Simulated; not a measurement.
Values are calculated unless marked as measured or tabulated.
Species: Ra. Configuration: [Rn] 7s2. Code: a radial shooting solver on a logarithmic mesh with Libxc functionals. Model: Dirac Kohn-Sham, PBE, spin-unpolarised, spherical densities, point nucleus.

X-ray form factor f0, the Fourier transform of the density (f0(0) = 88):

sin(theta)/lambda (1/angstrom),f0 (electrons)
0.05,86.179
0.1,82.277
0.15,78.005
0.2,73.737
0.25,69.595
0.3,65.713
0.4,58.874
0.5,53.031
0.6,47.934
0.8,39.657
1,33.398
1.25,27.311
1.5,22.577
2,16.643

Cost: the run behind this took 0.22 s of wall time on one thread (processor not recorded).
